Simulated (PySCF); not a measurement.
Z-matrix (Å, degrees):
```
Cr
F 1 1.7170
F 1 1.7171 2 120.15
F 1 1.7172 2 119.94 3 176.57
```
Charge 0, spin multiplicity 4.

Estimate the charge on the central atom (meta-Löwdin), spin population on the central atom (Mulliken) and charge on the central atom (Mulliken) that TPSSh-D3(BJ)/def2-TZVP // TPSS-D3(BJ)/def2-SVP in PySCF returns for this input.


The charge on the central atom (meta-Löwdin) is 1.45 e and the spin population on the central atom (Mulliken) is 3.03. The charge on the central atom (Mulliken) comes out as 1.43 e.
